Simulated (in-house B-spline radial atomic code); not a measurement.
The outermost shell (largest non-relativistic mean radius) with and without relativity; Dirac values are averaged over j. Computed with a B-spline radial code for spherical atoms: non-relativistic Hartree-Fock and Dirac-Hartree-Fock, averages of the configuration (point nuclei without relativity, finite nuclei with it).

For ions that NIST doesn't list, the configuration is carried over from the isoelectronic series.

| ion | configuration | outermost shell | radius non-relativistic (bohr) | radius Dirac (bohr) | radius change (%) | level non-relativistic (eV) | level Dirac (eV) | spin-orbit splitting (eV) |
| --- | --- | --- | --- | --- | --- | --- | --- | --- |
| F2+ | [He] 2s2 2p3 | 2s | 0.91922 | 0.91804 | -0.12886 | -79.768 | -79.881 | - |
| Ti2+ | [Ar] 3d2 | ? | ? | ? | ? | ? | ? | ? |
| Br2+ | [Ar] 3d10 4s2 4p3 | 4p | 1.875 | 1.8666 | -0.44805 | -33.532 | -33.59 | 0.6484 |
| La2+ | [Xe] 5d1 | ? | ? | ? | ? | ? | ? | ? |
| Dy2+ | [Xe] 4f10 | 5p | 1.6024 | 1.5505 | -3.2428 | -43.677 | -45.397 | 5.002 |
| Fr2+ | [Xe] 4f14 5d10 6s2 6p5 | 6p | 2.2234 | 2.1466 | -3.4554 | -30.891 | -31.722 | 5.5314 |
| Cn2+ | [Rn] 5f14 6d9 7s1 | 7s | 2.9597 | 2.2547 | -23.82 | -22.023 | -31.347 | - |

Problem. Fill in the row of Ti2+.

Solution. outermost shell: 3d; radius non-relativistic (bohr): 1.4022; radius Dirac (bohr): 1.4093; radius change (%): 0.50832; level non-relativistic (eV): -26.880; level Dirac (eV): -26.708; spin-orbit splitting (eV): 0.040797.

Problem. Fill in the row of La2+.

Solution. outermost shell: 5d; radius non-relativistic (bohr): 2.5602; radius Dirac (bohr): 2.6225; radius change (%): 2.4346; level non-relativistic (eV): -18.930; level Dirac (eV): -18.317; spin-orbit splitting (eV): 0.16692.

Timing: 14 timed runs behind this needed 0.03 to 2.2 s of wall time each (median 0.56 s), on one thread (processor not recorded).
